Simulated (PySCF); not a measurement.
Al2(mu-NMe2)2(H)4 (C4H16Al2N2), SMILES C[N](C)[AlH2].C[N](C)[AlH2] (of the two monomers; the molecule is their bridged dimer), neutral, multiplicity 1.

Coordinates come from a ωB97X-D3(BJ)/def2-SVP optimisation. The isomer is the one that the SMILES or the coordinates give; other isomers of the formula were not compared.

The numbers are results of HF/def2-SVP run with PySCF, not measurements.

* **total energy**: -753.26253 hartree
* **point group**: C2v
* **highest occupied level**: -10.79 eV
* **lowest empty level**: 3.18 eV
* **orbital gap**: 13.97 eV
* **dipole moment**: 0.02 D
* **quadrupole, principal values (traceless, Buckingham form, about the centre of nuclear charge)**: -15.45, -3.71, 19.16 D·Å
* **mean static polarisability**: 94.8 bohr³ (14.05 Å³)
* **polarisability, principal values**: 92.1, 95.2, 97.2 bohr³
